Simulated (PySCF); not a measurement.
# Correlation energy of Sg⁸⁸⁺ (seaborgium, charge +88)

[Ar], closed-shell 1S. All numbers are calculated (PySCF 2.14, the non-relativistic Hamiltonian (point nucleus), in an even-tempered Gaussian basis (16 s from 36 bohr⁻², ratio 2.5; 10 p from 46 bohr⁻², ratio 2.5; 4 d from 180 bohr⁻², ratio 2.7; 4 f from 270 bohr⁻², ratio 2.7)). Frozen: 1s2; 16 electrons correlated; the 17 highest virtual orbitals of each spin left out.

```
  level  correlation energy (mhartree)
   CCSD                        -646.46
    (T)                          -0.43
CCSD(T)                        -646.89
```

Diagnostics: T1 = 8.4e-05, D1 = 0.0002, largest double amplitude 0.009.

Is a single reference adequate?

Yes, within this model without spin-orbit coupling: T1 lies below 0.03 and no double amplitude reaches 0.07.

At this charge a non-relativistic calculation is a model, useful for the Z dependence of the correlation energy.
